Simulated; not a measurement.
The numbers below are computed, except where a source is named.
Species: Rn. Configuration: [Hg] 6p5 7s1 (not the ground configuration).

Code: a radial shooting solver on a logarithmic mesh with Libxc functionals. Model: Dirac Kohn-Sham, BLYP, spin-unpolarised, spherical densities, point nucleus; open shells fill j = l - 1/2 first.

Energy parts (eV):
| part | energy |
|---|---|
| total | -642794.61 |
| kinetic | 763117.50 |
| electron-nucleus | -1638769.69 |
| Hartree | 244433.29 |
| exchange-correlation | -11575.71 |

Orbitals (lengths in bohr, moments of r in powers of bohr):
[
 {"orbital": "1s1/2", "occ.": "2", "eigenvalue (eV)": "-98467.90", "<r^4>": "2.778e-07", "<r^2>": "0.0003148", "<1/r>": "109.5", "small-component weight": "1.09e-01"},
 {"orbital": "2s1/2", "occ.": "2", "eigenvalue (eV)": "-17915.59", "<r^4>": "0.00003898", "<r^2>": "0.004692", "<1/r>": "27.30", "small-component weight": "2.54e-02"},
 {"orbital": "2p1/2", "occ.": "2", "eigenvalue (eV)": "-17233.19", "<r^4>": "0.00002274", "<r^2>": "0.003277", "<1/r>": "27.21", "small-component weight": "2.55e-02"},
 {"orbital": "2p3/2", "occ.": "4", "eigenvalue (eV)": "-14480.74", "<r^4>": "0.00003891", "<r^2>": "0.004452", "<1/r>": "21.08", "small-component weight": "2.21e-02"},
 {"orbital": "3s1/2", "occ.": "2", "eigenvalue (eV)": "-4395.413", "<r^4>": "0.001397", "<r^2>": "0.03036", "<1/r>": "9.983", "small-component weight": "8.61e-03"},
 {"orbital": "3p1/2", "occ.": "2", "eigenvalue (eV)": "-4086.839", "<r^4>": "0.001201", "<r^2>": "0.02747", "<1/r>": "9.884", "small-component weight": "8.56e-03"},
 {"orbital": "3p3/2", "occ.": "4", "eigenvalue (eV)": "-3464.294", "<r^4>": "0.001780", "<r^2>": "0.03371", "<1/r>": "8.273", "small-component weight": "7.57e-03"},
 {"orbital": "3d3/2", "occ.": "4", "eigenvalue (eV)": "-2965.168", "<r^4>": "0.001149", "<r^2>": "0.02553", "<1/r>": "8.176", "small-component weight": "7.46e-03"},
 {"orbital": "3d5/2", "occ.": "6", "eigenvalue (eV)": "-2834.889", "<r^4>": "0.001290", "<r^2>": "0.02721", "<1/r>": "7.830", "small-component weight": "7.20e-03"},
 {"orbital": "4s1/2", "occ.": "2", "eigenvalue (eV)": "-1050.176", "<r^4>": "0.02964", "<r^2>": "0.1435", "<1/r>": "4.258", "small-component weight": "3.03e-03"},
 {"orbital": "4p1/2", "occ.": "2", "eigenvalue (eV)": "-914.3706", "<r^4>": "0.03081", "<r^2>": "0.1446", "<1/r>": "4.146", "small-component weight": "2.93e-03"},
 {"orbital": "4p3/2", "occ.": "4", "eigenvalue (eV)": "-757.8577", "<r^4>": "0.04455", "<r^2>": "0.1742", "<1/r>": "3.589", "small-component weight": "2.55e-03"},
 {"orbital": "4d3/2", "occ.": "4", "eigenvalue (eV)": "-538.6282", "<r^4>": "0.04930", "<r^2>": "0.1777", "<1/r>": "3.400", "small-component weight": "2.34e-03"},
 {"orbital": "4d5/2", "occ.": "6", "eigenvalue (eV)": "-509.4884", "<r^4>": "0.05483", "<r^2>": "0.1876", "<1/r>": "3.279", "small-component weight": "2.25e-03"},
 {"orbital": "4f5/2", "occ.": "6", "eigenvalue (eV)": "-223.2892", "<r^4>": "0.07017", "<r^2>": "0.1938", "<1/r>": "2.974", "small-component weight": "1.90e-03"},
 {"orbital": "4f7/2", "occ.": "8", "eigenvalue (eV)": "-216.2479", "<r^4>": "0.07413", "<r^2>": "0.1993", "<1/r>": "2.929", "small-component weight": "1.86e-03"},
 {"orbital": "5s1/2", "occ.": "2", "eigenvalue (eV)": "-204.5157", "<r^4>": "0.6228", "<r^2>": "0.6622", "<1/r>": "1.824", "small-component weight": "8.85e-04"},
 {"orbital": "5p1/2", "occ.": "2", "eigenvalue (eV)": "-155.3396", "<r^4>": "0.7962", "<r^2>": "0.7403", "<1/r>": "1.706", "small-component weight": "7.95e-04"},
 {"orbital": "5p3/2", "occ.": "4", "eigenvalue (eV)": "-122.5687", "<r^4>": "1.187", "<r^2>": "0.9023", "<1/r>": "1.502", "small-component weight": "6.70e-04"},
 {"orbital": "5d3/2", "occ.": "4", "eigenvalue (eV)": "-52.2970", "<r^4>": "2.603", "<r^2>": "1.280", "<1/r>": "1.249", "small-component weight": "4.82e-04"},
 {"orbital": "5d5/2", "occ.": "6", "eigenvalue (eV)": "-47.8712", "<r^4>": "2.980", "<r^2>": "1.367", "<1/r>": "1.204", "small-component weight": "4.54e-04"},
 {"orbital": "6s1/2", "occ.": "2", "eigenvalue (eV)": "-25.1596", "<r^4>": "21.74", "<r^2>": "3.820", "<1/r>": "0.7084", "small-component weight": "1.73e-04"},
 {"orbital": "6p1/2", "occ.": "2", "eigenvalue (eV)": "-13.4529", "<r^4>": "45.56", "<r^2>": "5.366", "<1/r>": "0.5955", "small-component weight": "1.23e-04"},
 {"orbital": "6p3/2", "occ.": "3", "eigenvalue (eV)": "-9.5809", "<r^4>": "81.07", "<r^2>": "7.085", "<1/r>": "0.5126", "small-component weight": "9.28e-05"},
 {"orbital": "7s1/2", "occ.": "1", "eigenvalue (eV)": "-2.0202", "<r^4>": "2217", "<r^2>": "37.08", "<1/r>": "0.2191", "small-component weight": "1.65e-05"}
]

The highest occupied level is 7s1/2 at -2.020 eV. Summed over all electrons, <r^2> = 102.9 bohr^2, which gives a Langevin (diamagnetic) susceptibility term of -81.5 x 10^-6 cm^3/mol.

Run time: the run behind this took 0.21 s (wall time) on one thread (processor not recorded).
